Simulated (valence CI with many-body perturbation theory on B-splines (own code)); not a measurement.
# Ts LXXXV: what the settings do

Calculated by relativistic CI+MBPT: five valence electrons over a frozen Dirac-Fock core [Ar] 3d10, a basis of 6 s, 6 p, 5 d, 3 f, 1 g functions for each j, with the one-electron correlation potential Σ1, the two-electron term Σ2, the three-electron term Σ3, Breit, model QED; selected CI, second order for the rest, scaled by the run's own slope (own B-spline code, finite nucleus).

No measured spectrum was set against this ion. As an estimate, large intervals hold to a few tenths of a per cent, small ones and those within an open d or f shell to about a per cent. Among the levels kept, up to 490 cm⁻¹ of a level comes from second order outside the variational space, and about a tenth of that is noise between levels of different J, which matters for small intervals. The start configuration was taken from a lighter ion of the sequence.

The reference run has the lowest level (4s^2 4p1/2^2 4p3/2) J=3/2 and an ionisation energy of 7410.63 eV. Its largest variational space holds 10000 state functions.

Levels are named by their leading jj configuration (3d3/2^4 stands for four electrons in 3d with j = 3/2), which in mixed levels can hold well under half, so a name can repeat and another be missing. Letters in brackets count levels of one name in rising energy.

Changed runs:
A. box radius (bohr) 1.3483 → 1.43
B. three-electron term on → off; Breit term on → off; QED terms on → off
C. Breit term on → off; QED terms on → off
D. highest l in the core sums 6 → 2 (bad on purpose)

Excitation energies of the reference run in cm⁻¹, and shifts in cm⁻¹:

```csv
Level,Reference,A,B,C,D
(4s^2 4p1/2^2 4d3/2) J=3/2,2577460,-0.1,+20085,+20064,+1214
(4s^2 4p1/2^2 4d5/2) J=5/2,4397480,-0.1,+42309,+42157,+4976
(4s^2 4p1/2^2 4f5/2) J=5/2,7114360,0,+59218,+56371,+11154
(4s^2 4p1/2^2 4f7/2) J=7/2,7707080,-0.1,+74203,+70983,+9645
(4s^2 4p1/2 4p3/2^2) J=3/2,9926480,+0.1,+109350,+109782,-2750
(4s^2 4p1/2 4p3/2^2) J=5/2,9997640,+0.1,+112317,+112429,-2293
(4s^2 4p1/2 4p3/2^2) J=1/2,10106200,+0.2,+108737,+108633,-1686
(4s 4p1/2^2 4p3/2^2) J=5/2,11735000,-0.2,+101807,+102955,-1932
(4s 4p1/2^2 4p3/2^2) J=1/2,11968500,+0.1,+99639,+100208,+948
(4s 4p1/2^2 4p3/2^2) J=3/2,11979300,+0.1,+102462,+103054,+3169
(4s^2 4p1/2 4p3/2 4d3/2) J=5/2 [a],12478500,+0.1,+132869,+133472,-1479
(4s^2 4p1/2 4p3/2 4d3/2) J=3/2 [a],12496300,0,+131080,+131703,-619
Ionisation energy (eV),7410.63,-9e-05,+10.72,+10.19,-0.40
```

Run times: 5 timed runs behind this took 26 to 35 s of wall time each (median 34 s), on one thread of Arm Neoverse V1. The hosts were shared with other jobs.
